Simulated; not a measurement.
**Strength of the Ge–H bond: Ge2H6O → Ge2H5O + H**

Species: Ge2H6O `[GeH3][O][GeH3]`, singlet; Ge2H5O `[GeH2][O][GeH3]`, doublet; H atom, doublet. 

Shapes, held fixed at every level: PBE0-D4/def2-TZVP. Flexible molecules stand in one conformer, not always the lowest. Programs: an electronic-structure code. The zero-point and thermal change to 298 K, harmonic and unscaled (PBE0-D4/def2-TZVP), is -18.5 kJ/mol.

```json
{"level": "HF/def2-SVP", "kind": "Hartree–Fock", "ΔH(298 K) (kJ/mol)": "+277.0", "less CCSD(T)/def2-TZVPP": "-76.6", "core time (sum over the molecules)": "–"}
{"level": "PBE-D4/def2-TZVPP", "kind": "GGA", "ΔH(298 K) (kJ/mol)": "+328.9", "less CCSD(T)/def2-TZVPP": "-24.7", "core time (sum over the molecules)": "20 s"}
{"level": "B3LYP-D4/def2-TZVPP", "kind": "global hybrid", "ΔH(298 K) (kJ/mol)": "+343.6", "less CCSD(T)/def2-TZVPP": "-10.0", "core time (sum over the molecules)": "31 s"}
{"level": "PBE0-D4/def2-TZVPP", "kind": "global hybrid", "ΔH(298 K) (kJ/mol)": "+336.4", "less CCSD(T)/def2-TZVPP": "-17.2", "core time (sum over the molecules)": "24 s"}
{"level": "wB97X-V/def2-TZVPP", "kind": "range-separated hybrid", "ΔH(298 K) (kJ/mol)": "+354.0", "less CCSD(T)/def2-TZVPP": "+0.4", "core time (sum over the molecules)": "53 s"}
{"level": "MP2/def2-SVP", "kind": "perturbation theory", "ΔH(298 K) (kJ/mol)": "+332.9", "less CCSD(T)/def2-TZVPP": "-20.7", "core time (sum over the molecules)": "–"}
{"level": "CCSD(T)/def2-SVP", "kind": "coupled cluster or CI", "ΔH(298 K) (kJ/mol)": "+342.8", "less CCSD(T)/def2-TZVPP": "-10.8", "core time (sum over the molecules)": "90 s"}
{"level": "CCSD(T)/def2-TZVPP", "kind": "coupled cluster or CI", "ΔH(298 K) (kJ/mol)": "+353.6", "less CCSD(T)/def2-TZVPP": "0.0", "core time (sum over the molecules)": "25 min"}
```

The highest level, CCSD(T)/def2-TZVPP, gives ΔH(298 K) = +353.6 kJ/mol; the levels span +277.0 to +354.0. The column of differences is taken from that level and isn't an error. Hartree–Fock misses the correlation of the pair that is broken and comes out low. No measured value is set beside it here. Open shells run unrestricted unless RO is named. Relativity is left out for Ge unless named. Correlated rows may include outer-core shells of Ge, which these sets cover unevenly. Core time is wall time times threads, on shared x86 and Arm servers, and rough.

Time and hardware: 21 timed runs behind this (inputs of 6 to 11 atoms) took 1.9 s to 4.6 min of wall time each (median 6.5 s), on 2 to 4 threads of various Arm Neoverse and Intel Xeon processors (where recorded). Among them: PBE-D4/def2-TZVPP single point (3 runs, 8 to 11 atoms), 1.9 to 2.4 s each on 4 threads; B3LYP-D4/def2-TZVPP single point (3 runs, 8 to 11 atoms), 2.8 to 4.2 s each on 4 threads; wB97X-V/def2-TZVPP single point (3 runs, 8 to 11 atoms), 6.5 to 8.5 s each on 4 threads; CCSD(T)/def2-TZVPP single point (3 runs, 6 to 9 atoms), 2.1 to 4.6 min each on 2 to 4 threads. Each time covers all that its run computed. Some hosts were shared, and the program was a development build.
